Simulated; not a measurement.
Relaxation of CH$_{4}$Cl$_{2}$FIn (9 atoms, charge 0, multiplicity 1), to a largest force component of 0.03 eV/Å in at most 50 steps.

The calculation used RKS PBE/def2-SVP.

```xyz
9
Properties=species:S:1:pos:R:3
In 0.165 -0.581 -0.650
Cl -0.209 -0.005 2.919
Cl 2.233 0.293 -1.384
C -1.864 -0.053 -1.098
H -2.495 -0.931 -0.869
H -2.096 0.790 -0.423
H -1.941 0.246 -2.158
F 0.531 -2.090 0.517
H 0.078 -1.200 2.379
```

**Question.** Where does it end, and by what steps?

**Answer.** The forces met the threshold. After 12 steps the energy has fallen by 0.844 eV; H9 moved furthest, 0.82 Å. Parted: Cl2–H9 (1.34 → 2.00 Å). Joined: In1–Cl2 (3.63 → 2.46 Å), F8–H9 (2.11 → 0.98 Å).

```json
{"step": "0", "energy less start (eV)": "0.0000", "largest force component (eV/Å)": "1.046", "accepted": "yes"}
{"step": "1", "energy less start (eV)": "-0.1780", "largest force component (eV/Å)": "0.461", "accepted": "yes"}
{"step": "2", "energy less start (eV)": "-0.2912", "largest force component (eV/Å)": "0.773", "accepted": "yes"}
{"step": "3", "energy less start (eV)": "-0.3612", "largest force component (eV/Å)": "1.070", "accepted": "yes"}
{"step": "4", "energy less start (eV)": "-0.4257", "largest force component (eV/Å)": "0.852", "accepted": "yes"}
{"step": "5", "energy less start (eV)": "-0.5762", "largest force component (eV/Å)": "0.941", "accepted": "yes"}
{"step": "6", "energy less start (eV)": "-0.6072", "largest force component (eV/Å)": "2.510", "accepted": "yes"}
{"step": "7", "energy less start (eV)": "-0.7176", "largest force component (eV/Å)": "1.003", "accepted": "yes"}
{"step": "8", "energy less start (eV)": "-0.7955", "largest force component (eV/Å)": "0.659", "accepted": "yes"}
{"step": "9", "energy less start (eV)": "-0.7836", "largest force component (eV/Å)": "0.728", "accepted": "no"}
{"step": "10", "energy less start (eV)": "-0.8392", "largest force component (eV/Å)": "0.106", "accepted": "yes"}
{"step": "11", "energy less start (eV)": "-0.8436", "largest force component (eV/Å)": "0.041", "accepted": "yes"}
{"step": "12", "energy less start (eV)": "-0.8443", "largest force component (eV/Å)": "0.018", "accepted": "yes"}
```

```xyz
9
Properties=species:S:1:pos:R:3
In 0.038 -0.046 -0.105
Cl 0.208 0.243 2.336
Cl 2.183 0.207 -1.068
C -1.903 -0.016 -1.041
H -2.365 -1.009 -0.889
H -2.512 0.767 -0.554
H -1.781 0.195 -2.118
F 0.239 -2.209 0.928
H 0.295 -1.663 1.743
```

Run time: 18 s on 4 threads of Arm Neoverse V1, with other jobs on the host, peak memory 0.17 GiB.
